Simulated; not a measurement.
CH₉NSi₂ (`N[SiH2]C[SiH3]`). The species carries charge 0 and has multiplicity 1.

Z-matrix (Å, degrees):
```
Si
C 1 1.866
N 1 1.722 2 110.1
H 1 1.495 2 107.2 3 -125.6
H 1 1.488 2 111.2 3 117.3
Si 2 1.871 1 114.7 3 -173.1
H 2 1.096 1 108.9 3 65.6
H 2 1.095 1 108.7 3 -50.9
H 3 1.008 1 119.0 2 158.7
H 3 1.008 1 120.1 2 -59.7
H 6 1.488 2 110.7 1 -58.2
H 6 1.488 2 111.0 1 -178.2
H 6 1.488 2 110.4 1 61.7
```

**Question.** What are the harmonic wavenumbers in cm⁻¹ at PBE0-D4/def2-TZVP (finite differences of forces, unscaled)? (An estimate is asked.)

**Answer.** The program gave: 35, 107, 120, 160, 274, 398, 457, 549, 557, 660, 718, 770, 819, 843, 866, 916, 946, 950, 953, 973, 1021, 1067, 1390, 1584, 2166, 2214, 2215, 2221, 2224, 3049, 3108, 3598, 3690.

**Question.** Is this a minimum?

**Answer.** Yes, all 33 modes are real.

**Question.** Give the ideal-gas thermochemistry at 298.15 K and 1 bar (rigid rotor, harmonic oscillator; point group C1, symmetry number 1).

**Answer.** Zero-point energy 248.9 kJ/mol; H(298) − E = 272.3 kJ/mol; entropy 363.9 J/(mol·K), of which translation 165.1, rotation 110.7, vibration 88.1; G(298) − E = 163.8 kJ/mol. Modes under 100 cm⁻¹ are hindered rotations or soft bends, so the harmonic entropy is rough.

Wall times of runs on this molecule (13 atoms): PBE0-D4/def2-TZVP relaxation, 32 s; PBE0-D4/def2-TZVP vibrational analysis, 2.7 min. They ran on 4 threads of AMD EPYC 7B13. The hosts were shared, so the times are rough. The program was a development build.
